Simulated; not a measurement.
Reactions of `[CH3][Mg][Cl]`.

Gas-phase electronic energies from the program, PBE0-D4/def2-TZVP geometries. CCSD(T)/CBS is the MP2 limit (def2-TZVPP, def2-QZVPP) plus CCSD(T) − MP2 in def2-TZVPP, frozen cores. This one scheme is used for every species. Functionals use def2-TZVPP. For Ge, Mg, Ti outer-core shells are correlated without core-valence functions, which leaves a few kJ/mol of doubt a bond. Scalar relativity is left out up to krypton. Each species was taken in one conformer, which may not be the lowest.

| reaction | PBE-D4 (eV) | B2PLYP (eV) |
| --- | --- | --- |
| `[CH3][Mg][Cl]` + `CBN([SiH3])[SiH3]` → `[SiH3][N]([SiH3])[Mg][Cl]` + `CBC` | 0.19 | 0.11 |
| `[CH3][Mg][Cl]` + `O[SiH](Cl)[GeH3]` → `CO[SiH](Cl)[GeH3]` + `[MgH][Cl]` | 0.94 | 0.96 |
| `[CH3][Mg][Cl]` + `F[SiH2][GeH]([F])[Cl]` → `[Cl][Mg][Cl]` + `[CH3][GeH]([F])[SiH2]F` | -1.15 | -1.25 |
| `[CH3][Mg][Cl]` + H₂O → `[OH][Mg][Cl]` + CH₄ | -1.25 | -1.41 |
| `[CH3][Mg][Cl]` + `C[O][Ti]([OH])([O]C)[O]C` → `C[O][Ti]([O]C)([O]C)[O]C` + `[MgH][Cl]` | 0.78 | 0.80 |
| `[CH3][Mg][Cl]` + HCl → `[Cl][Mg][Cl]` + CH₄ | -2.08 | -2.20 |

Problem. Give the CCSD(T)/CBS values in the same order. (Estimate.)

Solution. Computed: 0.09, 1.01, -1.29, -1.34, 0.87, -2.16 eV.

Largest T1 diagnostic: 0.022, for `C[O][Ti]([OH])([O]C)[O]C`.

Wall-clock times of runs on species here: PBE0-D4/def2-TZVP relaxation (16 runs), 0.65 to 65 s each. They ran on 2 to 5 threads of various AMD EPYC and Arm Neoverse processors (where recorded), plus one NVIDIA H100 GPU for 5 of the runs. Some shared hosts and GPUs; development build.
